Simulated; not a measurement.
Reactions of `[CH3][Ga]([F])[SeH]`.

Isolated molecules relaxed with PBE0-D4/def2-TZVP; ΔE leaves out vibrations. CCSD(T)/CBS adds triple-zeta CCSD(T) − MP2 to the extrapolated MP2 energy (def2 sets, frozen cores). This one scheme is used for every species. DFT in def2-TZVPP. def2 core potentials past Kr. For Ga, Se, Sn outer-core shells are correlated without core-valence functions, which leaves a few kJ/mol of doubt a bond. Scalar relativity is left out up to krypton. Each species was taken in one conformer, which may not be the lowest.

```json
{"reaction": "`[CH3][Ga]([F])[SeH]` + `OB[SiH3]` → `COB[SiH3]` + `[F][GaH][SeH]`", "CCSD(T)/CBS(def2) (kcal/mol)": "22.5"}
{"reaction": "`[CH3][Ga]([F])[SeH]` + `CC#N` → `N#CC[SeH]` + `[CH3][GaH][F]`", "CCSD(T)/CBS(def2) (kcal/mol)": "?"}
{"reaction": "`[CH3][Ga]([F])[SeH]` + `CC(C)=N` → `CC(=N)C[SeH]` + `[CH3][GaH][F]`", "CCSD(T)/CBS(def2) (kcal/mol)": "38.0"}
{"reaction": "`[CH3][Ga]([F])[SeH]` + `COCF` → `COC(F)[SeH]` + `[CH3][GaH][F]`", "CCSD(T)/CBS(def2) (kcal/mol)": "39.7"}
{"reaction": "`[CH3][Ga]([F])[SeH]` + `FB[SiH3]` → `FB([SiH3])[SeH]` + `[CH3][GaH][F]`", "CCSD(T)/CBS(def2) (kcal/mol)": "?"}
{"reaction": "`[CH3][Ga]([F])[SeH]` + `C[O][SnH2][SeH]` → `C[O][SnH2][Se]C` + `[F][GaH][SeH]`", "CCSD(T)/CBS(def2) (kcal/mol)": "13.1"}
{"reaction": "`[CH3][Ga]([F])[SeH]` + `C[SiH]1CO1` → `C[Si]1([SeH])CO1` + `[CH3][GaH][F]`", "CCSD(T)/CBS(def2) (kcal/mol)": "8.9"}
```

Problem. Fill in the missing values. (Best estimate.)

Solution. Computed: `[CH3][Ga]([F])[SeH]` + `CC#N` → `N#CC[SeH]` + `[CH3][GaH][F]`: +42.7 kcal/mol; `[CH3][Ga]([F])[SeH]` + `FB[SiH3]` → `FB([SiH3])[SeH]` + `[CH3][GaH][F]`: +7.1 kcal/mol.

Largest T1 diagnostic: 0.014, for `OB[SiH3]`.

Wall times of runs on species here (5 to 13 atoms): PBE0-D4/def2-TZVPP single point (17 runs), 0.55 to 16 s each on 2 to 4 threads, plus one NVIDIA H100 GPU for one of the runs; PBE0-D4/def2-TZVP vibrational analysis (13 runs), 12 s to 7.6 min each on 2 to 4 threads, plus one NVIDIA H100 GPU for one of the runs. They ran on various AMD EPYC, Arm Neoverse and Intel Xeon processors (where recorded). Some hosts and some GPUs were shared with other jobs. The program was a development build.
